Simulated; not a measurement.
The numbers below are computed, except where a source is named.
Bk89+, configuration 1s1.5 2s2 2p4 3d0.5 (fractional occupations, a model configuration).

Code: a radial shooting solver on a logarithmic mesh with Libxc functionals. Model: scalar-relativistic Kohn-Sham, exchange-only r2SCAN, spin-unpolarised, spherical densities, finite nucleus; meta-GGA in the generalised Kohn-Sham scheme; Fermi nuclear charge, rms radius 5.82 fm (estimated from 0.836 A^(1/3) + 0.57 fm).

Energy parts (Ry):
part                   energy
total             -31765.7973
kinetic            40986.6923
electron-nucleus  -73851.1750
Hartree             1373.2793
exchange            -274.5939

Orbitals (lengths in bohr, moments of r in powers of bohr):
orbital  occ.  eigenvalue (Ry)      <r>
1s        1.5        -10560.75  0.01255
2s          2        -2593.322  0.05160
2p          4        -2252.698  0.04839
3d        0.5        -916.0408   0.1117

The highest occupied level is 3d at -12463.4 eV. The electron density at the nucleus is 8.039e+06 e/bohr^3 (large components only). The density falls to 0.001 e/bohr^3 at r = 0.35 bohr.

Time and hardware: the calculation behind this needed 0.05 s on one thread (processor not recorded).
